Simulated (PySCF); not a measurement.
Compound: C₃H₁₂NSi₂ (doublet state).
Geometry (GFN2-xTB, Å), atoms numbered from 1 in this order:
```
atom  x, y, z in Å
C1     0.074   -0.657   -1.435
N2    -0.176   -0.364   -0.121
C3    -1.465   -0.785    0.373
C4    -2.575    0.180   -0.034
Si5    0.802    0.765    0.776
Si6    3.003    0.396    0.204
H7    -0.477   -1.452   -1.900
H8     1.001   -0.329   -1.861
H9    -1.686   -1.783   -0.022
H10   -1.415   -0.848    1.462
H11   -3.539   -0.185    0.310
H12   -2.598    0.276   -1.117
H13   -2.394    1.161    0.398
H14    0.388    2.168    0.531
H15    0.399    0.500    2.166
H16    3.880    0.928    1.252
H17    3.419    1.057   -1.039
H18    3.350   -1.020    0.045
```

The hyperfine couplings belong to this conformer and change with its torsions.

The species is `[CH2]N(CC)[SiH2][SiH3]` [radical].

The calculation used UKS B3LYP, pcH-1 on C H N Si, non-relativistic, mean-field spin-orbit, GIAO (PySCF 2.14.0). Geometry: GFN2-xTB, one conformer, isolated molecule. A GFN2-xTB geometry isn't a minimum of the functional, and hyperfine couplings can be far from their values at a DFT geometry. The frame is twisted about the C1–N2 bond at this geometry (dihedral H8–C1–N2–Si5 = 12°); couplings at other torsion angles weren't computed. No stability test was run, so a lower SCF solution isn't excluded.

(1) What is the g tensor, term by term?

(2) What effective moment and Curie constant follow for a powder?

(3) What are the electron Larmor frequencies g μB B/h along the three axes at 340 mT?

(4) How much does each term add to the isotropic shift?

(5) In a frozen sample, at which fields do the three g values resonate at 9.5, 34, 94 and 263 GHz (hyperfine left aside), and which band first spreads them over more than twice a line width of 1.0 mT?

## Answers

(1) 
| Δg (ppm) | 1 | 2 | 3 |
| --- | --- | --- | --- |
| relativistic mass correction | -162 | -162 | -162 |
| gauge correction | 0 | 42 | 32 |
| orbital Zeeman/spin–orbit | 20 | 848 | 1429 |
| total | -142 | 728 | 1299 |

So g = 2.00218, 2.00305, 2.00362 and g_iso = 2.00295; the tensor is rhombic: the two nearest values differ by 40 % of g3 − g1. Axes: g3 points within 11° of the C1–H7 bond.

(2) With the mean of g² = 4.0118 and S(S+1) = 0.75: μ_eff = √(⟨g²⟩S(S+1)) = 1.735 μB and χT = 0.12505·⟨g²⟩·S(S+1) = 0.376 cm³ K/mol (cgs; spin-Hamiltonian part alone).

(3) 9.5278, 9.5319, 9.5347 GHz for g1, g2 and g3, a range of 6.9 MHz.

(4) The orbital-Zeeman/spin–orbit term 766, the mass correction -162 and the gauge correction 25 ppm, for a total of 628 ppm. The orbital-Zeeman/spin–orbit term is the largest in size. The mass correction is the same along every axis, so the anisotropy comes from the other two: their spans along these axes are 41 (gauge) and 1409 ppm (orbital Zeeman/spin–orbit).

(5) 
```
band    GHz  B(g3) mT  B(g2) mT  B(g1) mT  spread mT
   X    9.5    338.76    338.86    339.01       0.24
   Q   34.0   1212.42   1212.76   1213.29       0.87
   W   94.0   3351.98   3352.93   3354.39       2.41
   J  263.0   9378.41   9381.08   9385.16       6.75
```

The spread grows in proportion to the frequency. W band is the first where it exceeds 2.0 mT.

The Mulliken spin populations are largest on C1 (+0.85) and N2 (+0.16). The angles at C1 add up to 356.9°, so it is nearly planar; its axial dipolar tensor and the negative couplings of its protons fit spin in a p orbital normal to that plane.

The HOMO–LUMO gaps are 3.63 eV among the α and 6.61 eV among the β orbitals.

Time and hardware: the PySCF run behind this (18 atoms in its input) needed 90 s of wall time on one thread of Arm Neoverse V1, with a peak memory of 0.97 GiB. The host was shared, so the time is rough.
